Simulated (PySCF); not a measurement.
## Spectroscopy problems

[PySCF 2.14: coordinates at the GFN2-xTB level; NMR shieldings at PBE0/pcSseg-1/GIAO; one computed conformer; non-relativistic Hamiltonian; isolated molecule; one averaged value for each set of equivalent atoms]

δ = σ(ref) − σ, references computed at the same level: TMS for ¹H and ¹³C. Where no couplings were computed, multiplicities follow the n + 1 count of equivalent neighbours, and m marks all less simple cases (inequivalent or close neighbours, rings, F or P nearby). Shifts are as computed. Against solution values, carbons near 30 ppm lie about +3 ppm off and those near 130 ppm about +5 ppm. Of 1309 compounds with measured shifts, 239 miss one by over three times the rms of a fit or turn the order of signals round; such compounds aren't used in these exercises. OH and NH positions are gas-phase values without hydrogen bonding to other molecules.

**Question.** C7H12OSi2. ¹H NMR (500 MHz, computed): δ 7.74 (d, 2H), 7.55 (m, 2H), 7.55 (m, 1H), 5.14 (t, 2H), 4.71 (t, 2H), 3.71 (s, 3H). ¹³C{¹H} NMR (computed): δ 141.0 (CH), 135.5 (C), 134.5 (CH), 133.2 (CH), 56.1 (CH3). Give a structure.

**Answer.** `[SiH2](OC)[SiH2]c1ccccc1`. The formula gives 4 degrees of unsaturation (1 ring in the answer). 5 carbon signals for 7 carbons: some carbons are equivalent by symmetry or fast rotation. Carbon types of the structure: 1 × C, 5 × CH, 1 × CH3, leaving 4 H on heteroatoms. δC 141.0, 134.5, 133.2: aromatic CH. δC 135.5: substituted aromatic carbon. δH 7.74, 7.55, 7.55: hydrogen on an aromatic CH; aromatic region. δH 3.71: hydrogen on a methyl carbon bonded to O; its carbon carries O, hence the downfield position.

This is the structure that produced the data.

**Question.** C2H6O4Si. ¹H NMR (400 MHz, computed): δ 8.07 (s, 1H), 3.00 (br s, 2H), 0.25 (s, 3H). ¹³C{¹H} NMR (computed): δ 166.9, -3.1. Give a structure.

**Answer.** `O[Si](C)(O)OC=O`. Rings plus π bonds: 1 (no ring in the answer). 2 carbon signals for 2 carbons: no two carbons are equivalent. Carbon types of the structure: 1 × CH, 1 × CH3, leaving 2 H on heteroatoms. δC 166.9: carbonyl carbon. δC -3.1: methyl carbon bonded to Si; an electropositive neighbour leaves it electron-rich and shielded. δH 3.00: hydrogen on an oxygen bonded to Si; labile proton, position sensitive to the medium. δH 0.25: hydrogen on a methyl carbon bonded to Si; an electropositive neighbour shields it, as in TMS itself.

This is the structure that produced the data.

Time and hardware: of two timed runs behind this (PBE0/pcSseg-1 NMR shielding; inputs of 13 to 22 atoms), the shorter took 43 s of wall time and the longer 1.7 min, on one thread of Arm Neoverse N1. The hosts were shared with other jobs.
